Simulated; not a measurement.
Cost and result up the ladder for dibenziodolium mesylate (C₁₃H₁₁IO₃S) (29 atoms). The state is a singlet with charge 0. Geometry: PBE-D4/def2-SVP.

Cartesian coordinates in Å:
```
C 4.5638 -2.1057 -1.9430
S 2.8560 -2.0575 -1.3575
O 2.6741 -3.2243 -0.4541
O 2.8471 -0.7155 -0.5256
O 1.9705 -1.9404 -2.5449
H 4.6791 -3.0389 -2.5243
H 4.7406 -1.2214 -2.5814
H 5.2336 -2.1065 -1.0643
C -0.2628 -2.1614 2.2553
C -1.5026 -1.6241 2.6419
C -1.9953 -0.4631 2.0368
C -1.2544 0.1948 1.0293
C -0.0114 -0.3825 0.6911
C 0.5115 -1.5372 1.2620
I 1.0005 0.7127 -0.8455
C -0.7968 1.8933 -0.6753
C -1.0812 3.0303 -1.4370
C -2.2902 3.7075 -1.2101
C -3.1868 3.2412 -0.2315
C -2.8888 2.1013 0.5237
C -1.6796 1.4036 0.3120
H 0.1170 -3.0827 2.7214
H -2.0971 -2.1230 3.4218
H -2.9712 -0.0566 2.3407
H 1.4716 -1.9668 0.9362
H -0.3793 3.3946 -2.2032
H -2.5334 4.6036 -1.8008
H -4.1326 3.7758 -0.0578
H -3.6015 1.7492 1.2842
```

The program on 2 threads of AMD EPYC 7R13 on a shared host and a share (18 GiB) of an NVIDIA H100 80GB HBM3. Times are rough, and most runs start from the orbitals of an earlier one. PBE0-D4/def2-TZVP serves as the yardstick here, not as an exact answer. Differences are given only for rows in sets of like size (and for xTB, whose basis is part of the method), since another set adds its own error. Binding counts from free atoms at the same level (C triplet, S triplet, O triplet, H doublet, I doublet; other spins of the atoms weren't run), without zero-point energy or a counterpoise term.

In the def2 sets I takes a core potential; there is no spin–orbit coupling. B3LYP takes the VWN-RPA correlation. Correlated methods freeze 25 core orbitals; core or outer-core shells of I are correlated, in sets that lack core-valence functions. The rows differ in basis, and correlated rows in double-zeta sets carry the largest basis error. Single mean-field runs in def2-TZVP are fitted with def2-universal-jkfit.

Run but left out: HF/STO-3G (restricted singlet, unstable in another Hartree–Fock run and untested here).

Correlated methods converge slowly with the basis, most of all in double-zeta sets.

| level | functions | wall time | binding energy per atom (eV) | difference from PBE0-D4/def2-TZVP (eV) | remarks |
| --- | --- | --- | --- | --- | --- |
| BHLYP-D4/def2-TZVP | 649 | 4 s | 4.56 | -0.30 | – |
| B3LYP-D4/def2-TZVP | 649 | 4.5 s | 4.77 | -0.09 | – |
| MP2/def2-SVP | 323 | 4.7 s | 4.64 | – | restricted SCF unstable |
| PBE0-D4/def2-TZVP | 649 | 6 s | 4.86 | 0.00 | – |
| PBE-D4/def2-SVP | 323 | 6.5 s | 5.02 | – | – |
| PBE-D4/def2-TZVP (with forces) | 649 | 7 s | 5.01 | 0.15 | – |
| PBE0-D4/def2-SVP | 323 | 7 s | 4.87 | – | – |
| r2SCAN-D4/def2-TZVP (with forces) | 649 | 9.5 s | 4.83 | -0.03 | – |
